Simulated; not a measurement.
Reactions of CH6BNZn (`B[CH2][Zn][NH2]`).

Program: an electronic-structure code. Geometries: PBE0-D4/def2-TZVP. ΔE: electronic, gas phase. CCSD(T)/CBS adds triple-zeta CCSD(T) − MP2 to the extrapolated MP2 energy (def2 sets, frozen cores). This one scheme is used for every species. Functionals use def2-TZVPP. B3LYP here is the variant with VWN-RPA as its local correlation; programs differ in this. Scalar relativity is left out up to krypton. One conformer a species, not always the lowest.

```
                                                                       reaction  CCSD(T)/CBS(def2) (eV)
             `B[CH2][Zn][NH2]` + `C[SiH2]Cl` → `B[SiH](C)Cl` + `[CH3][Zn][NH2]`                       ?
                          `B[CH2][Zn][NH2]` + `CNC` → `C[N](C)[Zn][NH2]` + `BC`                    0.31
                               `B[CH2][Zn][NH2]` + H₂S → `[NH2][Zn][SH]` + `BC`                   -0.66
                             `B[CH2][Zn][NH2]` + CH₃OH → `C[O][Zn][NH2]` + `BC`                    0.05
`B[CH2][Zn][NH2]` + `[SiH3]N[SiH2]Cl` → `BN([SiH3])[SiH2]Cl` + `[CH3][Zn][NH2]`                       ?
      `B[CH2][Zn][NH2]` + `[SiH3]N[SiH3]` → `[NH2][Zn][N]([SiH3])[SiH3]` + `BC`                   -0.10
              `B[CH2][Zn][NH2]` + `C1N[SiH2]1` → `[NH2][Zn][N]1C[SiH2]1` + `BC`                   -0.03
                              `B[CH2][Zn][NH2]` + H₂O → `[NH2][Zn][CH2]O` + BH₃                    1.87
                             `B[CH2][Zn][NH2]` + CH₃SH → `C[S][Zn][NH2]` + `BC`                       ?
                `B[CH2][Zn][NH2]` + `C[SiH2]O` → `BO[SiH2]C` + `[CH3][Zn][NH2]`                   -0.94
```

(1) Fill in the missing values. (An estimate is asked.)

Largest T1 diagnostic: 0.016, for `C[O][Zn][NH2]`.

Results:

(1) Computed: `B[CH2][Zn][NH2]` + `C[SiH2]Cl` → `B[SiH](C)Cl` + `[CH3][Zn][NH2]`: +0.79 eV; `B[CH2][Zn][NH2]` + `[SiH3]N[SiH2]Cl` → `BN([SiH3])[SiH2]Cl` + `[CH3][Zn][NH2]`: -0.74 eV; `B[CH2][Zn][NH2]` + CH₃SH → `C[S][Zn][NH2]` + `BC`: -0.52 eV.

Wall-clock times of runs on species here (3 to 13 atoms): PBE0-D4/def2-TZVPP single point (24 runs), 0.2 to 7 s each on 2 to 4 threads; PBE0-D4/def2-TZVP relaxation (24 runs), 0.6 s to 2.7 min each on 2 to 4 threads; CCSD(T)/def2-TZVPP single point (15 runs), 0.3 s to 2.8 min each on 2 to 4 threads, plus one NVIDIA H100 GPU for one of the runs; PBE0-D4/def2-TZVP vibrational analysis (24 runs), 0.8 s to 5.4 min each on 2 to 4 threads. They ran on various AMD EPYC, Arm Neoverse and Intel Xeon processors (where recorded). Some hosts and some GPUs were shared with other jobs. The program was a development build.
